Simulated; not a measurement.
Ar3+, configuration [Ne] 3s2 3p2 4s1 (not the ground configuration). Calculated with a radial shooting solver on a logarithmic mesh with Libxc functionals: scalar-relativistic Kohn-Sham, PBEsol, spin-polarised, spherical densities, finite nucleus; open shells are filled with parallel spins first; Fermi nuclear charge, rms radius 3.4274 fm.

Normalised radial functions P(r) = r R(r), r in bohr:

```
   r/bohr * 3p down (the largest magnitude, 0.932, reaches the edge; | marks zero)
 0.003613                             *
 0.004107                             *
 0.004668                             *
 0.005305                             *
 0.006078                             *
 0.006908                             *
 0.007851                             *
 0.008923                             *
  0.01014                             *
  0.01153                             *
   0.0131                             *
  0.01489                             *
  0.01692                             *
  0.01923                             |*
  0.02204                             |*
  0.02504                             |*
  0.02846                             |*
  0.03235                             | *
  0.03677                             | *
  0.04179                             | *
   0.0475                             |  *
  0.05398                             |   *
  0.06135                             |   *
  0.06973                             |    *
  0.07925                             |     *
   0.0908                             |      *
   0.1032                             |       *
   0.1173                             |         *
   0.1333                             |          *
   0.1515                             |           *
   0.1722                             |            *
   0.1957                             |             *
   0.2224                             |             *
   0.2528                             |            *
   0.2873                             |           *
   0.3292                             |         *
   0.3741                             |       *
   0.4252                             |   *
   0.4833                             *
   0.5493                        *    |
   0.6243                  *          |
   0.7096             *               |
   0.8064         *                   |
   0.9166     *                       |
    1.042   *                         |
    1.184  *                          |
    1.356   *                         |
    1.542      *                      |
    1.752         *                   |
    1.991             *               |
    2.263                  *          |
    2.572                     *       |
    2.924                        *    |
    3.323                          *  |
    3.777                            *|
    4.293                            *|
    4.918                             *
    5.589                             *
    6.353                             *
     7.22                             *
    8.206                             *
    9.327                             *
```

3p down (empty): eigenvalue -53.574 eV, 1 radial node at r = 0.480 bohr, <r> = 1.36 bohr, 90 % of the charge inside 2.06 bohr.

Time and hardware: the run behind this took 0.1 s of wall time on one thread of AMD EPYC 7R43. The host was shared with other jobs.
